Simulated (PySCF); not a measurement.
Job file and geometry (Å, from GFN2-xTB) of an NMR shielding run on `N#C[C@]([SiH3])(C=O)C[SiH3]`, C4H9NOSi2, GIAO PBE0/pcSseg-1 NMR shielding, non-relativistic, gas phase (PySCF 2.14.0, density-fitted response routines); density fitting, a coarse starting grid and PySCF grid level 2 are the driver's defaults:

```
$ OMP_NUM_THREADS=1 python probes_run.py task.json out

{"job": {"kind": "nmr", "xc": "PBE0", "basis": "pcSseg-1"}, "charge": 0, "multiplicity": 1}
N     -0.002101    -2.567580     1.096111
C     -0.184577    -1.547381     0.608624
C     -0.432068    -0.269269     0.023123
Si    -2.110882     0.361804     0.802025
C     -0.734643    -0.386315    -1.425530
O     -0.462358     0.446126    -2.249840
C      0.672167     0.746108     0.321897
Si     2.388287     0.197646    -0.318274
H     -2.368814     1.666710     0.203609
H     -3.162404    -0.606483     0.506789
H     -1.852809     0.444092     2.236710
H     -1.292021    -1.304597    -1.695690
H      0.396063     1.688419    -0.153873
H      0.722112     0.928055     1.397252
H      2.776807    -1.011411     0.407930
H      3.309967     1.294186    -0.019411
H      2.330276    -0.068079    -1.751362
```

Task: Write the output of this run.

Result: 
```
coarse grid: 15320 points
cycle   1  E = -865.9114230134  dE =  9.529e-01  |g| = 8.599e-01  |ddm| = 3.801e+00
cycle   2  E = -865.2549430988  dE =  6.565e-01  |g| = 1.999e+00  |ddm| = 3.209e+00
cycle   3  E = -866.0619851217  dE = -8.070e-01  |g| = 1.385e-01  |ddm| = 2.537e+00
cycle   4  E = -866.0646863827  dE = -2.701e-03  |g| = 9.526e-02  |ddm| = 2.105e-01
cycle   5  E = -866.0665928061  dE = -1.906e-03  |g| = 3.744e-02  |ddm| = 9.986e-02
cycle   6  E = -866.0668714636  dE = -2.787e-04  |g| = 8.601e-03  |ddm| = 3.462e-02
cycle   7  E = -866.0668862896  dE = -1.483e-05  |g| = 2.491e-03  |ddm| = 8.504e-03
cycle   8  E = -866.0668875803  dE = -1.291e-06  |g| = 5.660e-04  |ddm| = 3.327e-03
final grid: 139232 points
cycle   9  E = -866.1225913427  dE = -1.215e-05  |g| = 1.120e-02  |ddm| = 3.026e-02
cycle  10  E = -866.1225173991  dE =  7.394e-05  |g| = 2.264e-02  |ddm| = 2.997e-02
cycle  11  E = -866.1226150486  dE = -9.765e-05  |g| = 2.123e-03  |ddm| = 2.105e-02
cycle  12  E = -866.1226159451  dE = -8.965e-07  |g| = 5.982e-04  |ddm| = 1.972e-03
cycle  13  E = -866.1226160078  dE = -6.267e-08  |g| = 2.312e-04  |ddm| = 5.374e-04
cycle  14  E = -866.1226160198  dE = -1.203e-08  |g| = 4.629e-05  |ddm| = 2.326e-04
cycle  15  E = -866.1226160203  dE = -4.841e-10  |g| = 1.183e-05  |ddm| = 5.774e-05
converged SCF energy = -866.1226160203

GIAO shielding tensors (ppm)
atom      isotropic    diamagn.    paramagn.     s11        s22        s33       span
  0 N      -46.760     341.723    -388.483   -219.301   -187.672    266.692    485.993
  1 C       64.171     262.732    -198.561    -52.768    -46.011    291.292    344.060
  2 C      147.033     257.758    -110.724    118.967    145.839    176.293     57.325
  3 Si     392.842     879.895    -487.053    347.563    381.252    449.710    102.147
  4 C      -12.445     247.363    -259.808   -107.519    -21.194     91.378    198.897
  5 O     -345.976     401.048    -747.024   -974.907   -440.509    377.488   1352.395
  6 C      176.662     250.999     -74.337    167.681    172.294    190.012     22.331
  7 Si     426.949     879.957    -453.009    406.205    414.506    460.134     53.929
  8 H       27.956      29.148      -1.191     24.114     26.565     33.191      9.077
  9 H       27.207      28.819      -1.612     23.573     25.493     32.556      8.983
 10 H       27.552      29.156      -1.604     24.566     26.130     31.961      7.396
 11 H       21.851      29.234      -7.383     19.484     20.742     25.328      5.844
 12 H       30.021      32.546      -2.526     25.604     28.241     36.217     10.612
 13 H       30.689      32.250      -1.561     25.459     30.236     36.373     10.914
 14 H       27.559      29.441      -1.882     23.586     26.985     32.107      8.521
 15 H       27.947      28.645      -0.698     24.427     25.448     33.965      9.538
 16 H       27.941      29.134      -1.194     23.914     27.370     32.537      8.622
```

Task: Turn these shieldings into chemical shifts. Referencing at the same level of theory: ¹⁵N (267.73 ppm) against NH3; ¹³C (186.93 ppm), ²⁹Si (349.16 ppm), ¹H (31.72 ppm) against TMS; ¹⁷O (336.08 ppm) vs H2O.

Result: Averaging equivalent atoms: N 0: 314.5; C 4: 199.4; C 1: 122.8; C 2: 39.9; C 6: 10.3; Si 3: -43.7; Si 7: -77.8; O 5: 682.1; H 11: 9.87; H 8/9/10: 4.15; H 14/15/16: 3.90; H 12: 1.70; H 13: 1.03 ppm. Unscaled 17O shifts of doubly bonded oxygen tend to come out too high, by tens of ppm or more. Experimental scales use liquid or dissolved standards, which lie at an offset from isolated NH3 (liquid NH3: subtract about 20 ppm) and H2O (liquid H2O: subtract about 36 ppm). Unscaled 15N shifts of sp2 nitrogen come out 20 to 40 ppm too high even then.

Size and cost of the density-fitted run: 195 basis functions, 54 s wall time on 1 thread of an Arm Neoverse V1, shared host; peak memory 0.91 GiB.
